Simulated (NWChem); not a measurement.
```
        SMILES  formula  geometry optimised at
-  -----------  -------  ---------------------
A  [Br][Cd][I]    CdIBr          PBE0/def2-SVP
B       O[Te]F    HTeOF          PBE0/def2-SVP
C     [CdH][I]     CdHI          PBE0/def2-SVP
D  [F][Zn][OH]    ZnHOF          PBE0/def2-SVP
```

**Question.** Rank by lowest singlet excitation energy, lowest first, as NWChem gives it at CAM-B3LYP/def2-SVPD, TDA; def2 core potentials past Kr. Flexible species stand in one conformer each, which need not be the lowest.

**Answer.** B (2.64 eV), A (4.42 eV), C (5.25 eV), D (5.74 eV)
